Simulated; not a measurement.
An input meant for Ga₃P₂ (charge 0, doublet; atoms displaced at random, 0.15 Å in each coordinate).

```yaml
crystal:
  periodic: [false, false, false]
  atoms:
    - {symbol: Ga, position_ang: [-0.589676, -0.711045, -1.603301]}
    - {symbol: Ga, position_ang: [-1.494555, -0.069355, 0.664481]}
    - {symbol: Ga, position_ang: [0.479942, 1.640880, 1.221936]}
    - {symbol: P, position_ang: [0.708074, -1.071522, 0.699142]}
    - {symbol: P, position_ang: [1.209395, 0.358538, -0.840012]}
basis:
  gaussian: {orbitals: 6-31G}
magnetization: {spin_polarized: true, initial_magnetization: 9}
hamiltonian: {xc: {name: PBE}}
correlation: {method: rpa}
```

```sh
$ dft run in.yaml --threads 4 --pin off --events-out ev --progress --plain --max-ram 4787MiB
```

It prints (some lines left out):

```
Functional definition: PBE
1030 factors; integrals over basis functions are off by at most 2.4e-4 eV
mean field evaluation 1: about -175634.8404 eV, gradient 2.2e1 eV
mean field evaluation 2: about -175634.8357 eV, gradient 2.2e1 eV
mean field evaluation 4: about -175633.0714 eV, gradient 1.7e1 eV
mean field evaluation 8: about -175637.1579 eV, gradient 5.0e-1 eV
mean field evaluation 16: about -175637.1558 eV, gradient 9.6e-4 eV
mean field evaluation 32: about -175635.3801 eV, gradient 3.0e0 eV
mean field evaluation 64: about -175637.1518 eV, gradient 4.8e-1 eV
mean field evaluation 96: about -175637.1554 eV, gradient 5.5e-2 eV
mean field evaluation 128: about -175635.8772 eV, gradient 2.2e0 eV
mean field -175637.15583467 eV, -6454.5464257839 hartree, gradient 9.9e-6 eV, S^2 24.753037; 12 other end points of the search recorded, 0 dependent functions left out
37 core orbitals not correlated: weight in the atoms' cores, before any rotation towards them, 1.000 or more for the frozen orbitals, at most 0.000 for the correlated occupied ones
reference -175507.35820283 eV, -6449.7764507939 hartree; 29, 20 occupied and 47, 56 virtual orbitals, 1030 factors
Total energy: -175531.69217993 eV, -6450.6707079582 hartree
```

In this input the spin is set far too high (9 unpaired electrons typed, 1 in the doublet as meant). The calculation finished and met its thresholds. The result belongs to that input, not to the species as meant.

The 6-31G sets use Cartesian d functions. Correlated methods freeze 37 core orbitals; core or outer-core shells of Ga are correlated, in sets that lack core-valence functions.

The calculation behind this (5 atoms in its input) took 13 s of wall time on 4 threads of Arm Neoverse V2. The host was shared, and the program was a development build.
